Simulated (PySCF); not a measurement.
**Finite-field polarisability of Re(2+) (rhenium, charge +2)**

[Xe] 4f14 5d5, high-spin 6S determinant. All numbers are calculated (PySCF 2.14, a scalar-relativistic core potential, in aug-cc-pwCVDZ-PP with ECP60MDF (6s6p5d3f, 70 functions)). Frozen: 5s2 5p6. Energy changes in a uniform field (μhartree):

```csv
axis,F (au),HF,MP2,CCSD,CCSD(T)
x,0.0043,-101.709,-102.240,-102.676,-102.854
x,0.0086,-407.056,-409.187,-410.936,-411.650
```

Question: Derive α along x at CCSD(T) from the two fields.

Answer: With ΔE = −αF²/2 − γF⁴/24, α = −(16 ΔE(F) − ΔE(2F))/(6F²) = 11.12 bohr³.

Question: And the mean polarisability at each level?

Answer: HF 11.00, MP2 11.06, CCSD 11.10, CCSD(T) 11.12 bohr³.

A double-zeta set is small for polarisabilities.
